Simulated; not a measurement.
Values are calculated unless marked as measured or tabulated.
Task: The mean radii <r> (bohr) of the occupied orbitals of an atom or ion are listed with their occupations. Level of theory: non-relativistic Kohn-Sham, PBE, spin-polarised, spherical densities, point nucleus (a radial shooting solver on a logarithmic mesh with Libxc functionals).

| orbital | occ. | <r> |
|---|---|---|
| 1s | 2 | 0.01693 |

Name the element and its charge. Open shells, if any, are filled with parallel spins first.

Result: Z = 89, actinium, charge +87: Ac87+ in [He]. The 1s radius gives Z: for a bare nucleus <r> = 1.5/Z, 0.01685 bohr for Z = 89, and screening makes it slightly larger (0.01693 here). The occupations add up to 2, and the charge is Z minus that.

Time and hardware: the calculation behind this took 0.03 s on one thread (processor not recorded).
